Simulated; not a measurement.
The numbers below are computed, except where a source is named.
Species: Cf I. Configuration: [Rn] 5f10 7s1.5 7p0.5 (fractional occupations, a model configuration).

Code: a radial shooting solver on a logarithmic mesh with Libxc functionals. Model: scalar-relativistic Kohn-Sham, BLYP, spin-polarised, spherical densities, finite nucleus; open shells are filled with parallel spins first (spin-orbit coupling, left out, can overturn this in heavy ions); Fermi nuclear charge, rms radius 5.84 fm (estimated from 0.836 A^(1/3) + 0.57 fm).

Energy parts (hartree):
part                       energy
total                 -32914.3255
kinetic                39787.1261
electron-nucleus      -84311.1248
Hartree                12140.8965
exchange-correlation    -531.2233

Orbitals (lengths in bohr, moments of r in powers of bohr; <r^-3> diverges for s and p1/2; r(90%) holds 90 % of the orbital's charge):
orbital  occ.  eigenvalue (hartree)   <1/r>  <r^-3>  r(90%)      <r^2>
1s up       1             -4979.434   138.0       -  0.0231  0.0002179
1s down     1             -4979.434   138.0       -  0.0231  0.0002179
2s up       1             -954.3954   32.58       -  0.0815   0.003227
2s down     1             -954.3947   32.58       -  0.0815   0.003227
2p up       3             -774.3407   26.21   62460  0.0809   0.002991
2p down     3             -774.3400   26.21   62460  0.0809   0.002991
3s up       1             -245.7865   11.93       -   0.198    0.02069
3s down     1             -245.7677   11.94       -   0.198    0.02069
3p up       3             -196.5242   10.17   15530   0.210    0.02278
3p down     3             -196.5043   10.17   15540   0.210    0.02278
3d up       5             -157.7879   9.355    1623   0.198    0.01908
3d down     5             -157.7722   9.356    1623   0.198    0.01908
4s up       1             -64.85891   5.229       -   0.413    0.09419
4s down     1             -64.84676   5.229       -   0.413    0.09420
4p up       3             -48.80428   4.520    4224   0.453     0.1119
4p down     3             -48.79416   4.520    4223   0.453     0.1119
4d up       5             -34.06006   4.080   407.2   0.479     0.1212
4d down     5             -34.04876   4.080   407.2   0.479     0.1211
4f up       7             -18.96057   3.741   93.38   0.485     0.1159
4f down     7             -18.94261   3.742   93.37   0.485     0.1158
5s up       1             -14.79915   2.407       -   0.831     0.3886
5s down     1             -14.74172   2.411       -   0.830     0.3876
5p up       3              -9.69085   2.053    1069   0.948     0.4999
5p down     3              -9.61739   2.057    1075   0.946     0.4984
5d up       5              -4.70629   1.720   85.98    1.12     0.6796
5d down     5              -4.62056   1.724   86.46    1.12     0.6781
6s up       1              -2.11930   1.020       -    1.85      1.889
6s down     1              -2.04385   1.013       -    1.86      1.913
6p up       3              -0.93641  0.7829   159.7    2.41      3.087
6p down     3              -0.88275  0.7723   153.9    2.44      3.165
5f up       7              -0.20851   1.140   9.685    1.93      1.775
7s up       1              -0.17162  0.3265       -    5.66      16.61
7s down   0.5              -0.15396  0.3209       -    5.80      17.33
5f down     3              -0.12797   1.120   9.419    2.02      1.935
7p up     0.5              -0.04747  0.2033   7.671    9.31      43.26

The highest occupied level is 7p up at -1.292 eV. Spin moment in Bohr magnetons: 5. Summed over all electrons, <r^2> = 102.3 bohr^2, which gives a Langevin (diamagnetic) susceptibility term of -81.1 x 10^-6 cm^3/mol. The spin density at the nucleus is 108.1 e/bohr^3 (1s 0.3, 2s -2.1, 3s -16.1, 4s 15.4, 5s -57.1, 6s 47.0, 7s 120.9). The density falls to 0.001 e/bohr^3 at r = 5.10 bohr.

Time and hardware: the run behind this took 0.41 s (wall time) on one thread (processor not recorded).
